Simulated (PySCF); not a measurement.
CH₃Li, charge +1, doublet, at a GFN2-xTB geometry (such geometries of metal compounds can be far from the true shape) (a state made from the parent by changing its charge; the spin is typed, not shown lowest).

The PySCF input:
```python
from pyscf import gto, scf

mol = gto.M(
    atom='''
Li   -1.19438020   -0.71097745   -1.04751341
C     0.34992791    0.20830122    0.30689908
H     0.76466404   -0.67114483    0.78102667
H    -0.26665636    0.84273862    0.92942732
H     0.98556544    0.71153123   -0.40930822
''',
    basis='sto-3g',
    charge=1,
    spin=1,
    verbose=4,
)

mf = scf.UHF(mol)
mf.kernel()
mf.analyze()
```

**Question.** Estimate the HOMO energy that PySCF with HF/STO-3G returns for this input.

**Answer.** -17.03 eV

**Question.** What is the computed total energy (HF/STO-3G)?

**Answer.** -46.2524 Eh

**Question.** What is the computed <S^2> (HF/STO-3G)?

**Answer.** 0.757

**Question.** Work out the nuclear repulsion energy from the coordinates in the input (it depends on neither the method nor the basis).

**Answer.** 15.6786 Eh

The other values belong to the state on which the SCF converged, which isn't shown to be the lowest.
